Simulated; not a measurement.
Reaction (substitution at a C–O bond): `C[O][Sn]([O]C)([O]C)[O]C` + `[OH][In]([F])[SH]` → `C[O][In]([F])[SH]` + `C[O][Sn]([OH])([O]C)[O]C`

Computed with an electronic-structure code on PBE0-D4/def2-TZVP structures; ΔE is electronic, products minus reactants. CCSD(T)/CBS is the MP2 limit (def2-TZVPP, def2-QZVPP) plus CCSD(T) − MP2 in def2-TZVPP, frozen cores. Elements past krypton have def2 core potentials. For In, Sn outer-core shells are correlated without core-valence functions, which leaves a few kJ/mol of doubt a bond. Each species was taken in one conformer, which may not be the lowest.

| species | MP2/CBS(def2) energy (Eh) |
| --- | --- |
| `C[O][Sn]([O]C)([O]C)[O]C` | -674.05097 |
| `[OH][In]([F])[SH]` | -763.79858 |
| `C[O][In]([F])[SH]` | -803.01517 |
| `C[O][Sn]([OH])([O]C)[O]C` | -634.83328 |

Work out ΔE.

ΔE = (-803.01517) + (-634.83328) − (-674.05097) − (-763.79858) = 0.00110 Eh = +0.7 kcal/mol. CCSD(T)/CBS gives +0.5 kcal/mol.

Largest T1 diagnostic among the species: 0.016.

In def2-TZVPP, CCSD(T) changes the Hartree–Fock value by +0.7 kcal/mol (the triples alone add +0.1 kcal/mol) and MP2 changes it by +0.9 kcal/mol.

Wall-clock times of runs on species here (6 to 21 atoms): PBE0-D4/def2-TZVPP single point (4 runs), 2.4 to 2.9 s each on 2 to 4 threads, plus one NVIDIA H100 GPU for 2 of the runs; PBE0-D4/def2-TZVP vibrational analysis, 2 min on 4 threads. They ran on AMD EPYC 7R13 or Intel Xeon at 2.8 GHz. The hosts and some GPUs were shared with other jobs. The program was a development build.
